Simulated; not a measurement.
Relaxation path of C3H8Si (intended: SMILES C/C=C\[SiH3]) (flat 2D drawing with 0.05 A of noise). Method: PBE0/def2-TZVP, restricted as run.

SMILES: C/C=C\[SiH3]
```xyz
12

C     -1.6458    -0.3908    -0.0736
C     -0.7764     1.0381    -0.0175
C      0.7970     0.9014     0.0779
Si     1.5536    -0.3849     0.0493
H     -2.6466     0.1673    -0.0302
H     -0.7838    -1.0869    -0.0120
H     -2.0860    -1.4603    -0.0396
H     -1.2988     1.8534    -0.0540
H      1.3229     1.9562     0.0870
H      0.4279    -1.2499     0.0047
H      2.8450     0.3324    -0.0177
H      2.2910    -1.6760     0.0257
```
Charge 0, spin multiplicity 1.

Energy above the end point at the optimiser's evaluations (trial steps that it rejected included):

(evaluation, kcal/mol): (1, 214.87); (4, 47.31); (6, 20.38); (9, 7.63); (12, 1.58); (14, 1.79); (17, 0.26); (19, 0.16); (22, 0.05); (25, 0.01); (27, 0.00); (30, 0.00)

Distances along the way (Å):

```
evaluation  C1–H6  Si4–H10  H6–H10
----------  -----  -------  ------
1            1.11     1.42    1.22
6            2.06     2.34    0.74
12           2.77     3.32    0.75
18           2.89     3.77    0.75
24           3.00     3.88    0.75
30           3.00     3.93    0.75
```

Outcome: it ends as a complex of C3H6Si + H2 (closest contact C1···H6 3.0 Å), SMILES C=CC=[SiH2].[H][H]; minimum of the loosely bound pieces (C1). Distances between the pieces and their soft modes are only loosely converged. Another start of this set ends 55.6 kcal/mol lower at this level (the intended structure, SMILES C/C=C\[SiH3]; Cs).
